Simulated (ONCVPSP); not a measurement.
**Pseudopotential generation for Ba: ONCV, LDA (Perdew-Zunger), scalar-relativistic.**

ONCVPSP 4.0.1 input, shortened (lines: element, Z, core and valence counts, functional; n l f; lmax; l rc ep ncon nbas qcut; lloc lpopt rc5 dvloc0; l nproj debl; icmod fcfact rcfact), LDA (Perdew-Zunger), scalar-relativistic:

```
  Ba 56.00    9    3        3      upf
    1    0    2.00
    2    0    2.00
    2    1    6.00
    3    0    2.00
    3    1    6.00
    3    2   10.00
    4    0    2.00
    4    1    6.00
    4    2   10.00
    5    0    2.00
    5    1    6.00
    6    0    1.00
    2
    0    2.80    0.00    4    9    3.60
    1    2.65    0.00    4    7    5.90
    2    2.70    0.11    5    7    3.60
    4    5    2.30    0.00
    0    2    1.50
    1    1    2.30
    2    2    2.80
    3    3.00    1.50
```

Task: Does the generator finish with these settings?

Result: No. ONCVPSP 4.0.1 stopped with "test_data: must have ncon+3 <= nbas <= ncon+5, l= 2": the input breaks a rule of the program on the basis size: nbas must lie between ncon + 3 and ncon + 5.

Cost: the ONCVPSP run behind this lasted 0.01 s of wall time on one thread (processor not recorded).
